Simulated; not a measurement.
`[SiH3]C[AsH2]` + `C=CBC[SiH3]` → `[SiH3]CB[AsH2]` + `C=CC[SiH3]`  (redistribution)

Calculated with an electronic-structure code (gas phase, PBE0-D4/def2-TZVP geometries, no zero-point term in ΔE). CBS: MP2 limit from def2 TZ/QZ plus the TZ coupled-cluster correction, frozen cores. DFT in def2-TZVPP. B3LYP here is the variant with VWN-RPA as its local correlation; programs differ in this. For As outer-core shells are correlated without core-valence functions, which leaves a few kJ/mol of doubt a bond. Scalar relativity is left out up to krypton. One conformer a species, not always the lowest.

Is it downhill or uphill in electronic energy at CCSD(T)/CBS, and by how much? (Estimate.)

The calculation gave: Uphill: ΔE = +3.3 kJ/mol.

What do these levels give: r2SCAN-D4, PBE0-D4, B3LYP-D4, ωB97X-V, PBE, HF/def2-TZVPP, MP2/def2-TZVPP, SCS-MP2/def2-TZVPP, CCSD/def2-TZVPP, HF/def2-QZVPP, MP2/CBS(def2), CCSD/CBS(def2)? (Estimate.)

Computed: r2SCAN-D4 -0.7, PBE0-D4 -1.6, B3LYP-D4 4.7, ωB97X-V 2.5, PBE -3.2, HF/def2-TZVPP 6.8, MP2/def2-TZVPP 4.3, SCS-MP2/def2-TZVPP 6.8, CCSD/def2-TZVPP 4.4, HF/def2-QZVPP 7.4, MP2/CBS(def2) 3.0, CCSD/CBS(def2) 3.1 kJ/mol.

Largest T1 diagnostic among the species: 0.013.

Wall times of runs on species here (10 to 14 atoms): PBE0-D4/def2-TZVPP single point (4 runs), 2.2 to 5.5 s each; PBE0-D4/def2-TZVP vibrational analysis (3 runs), 2 to 3.5 min each. They ran on 2 to 4 threads of various Arm Neoverse and Intel Xeon processors. The hosts were shared, so the times are rough. The program was a development build.
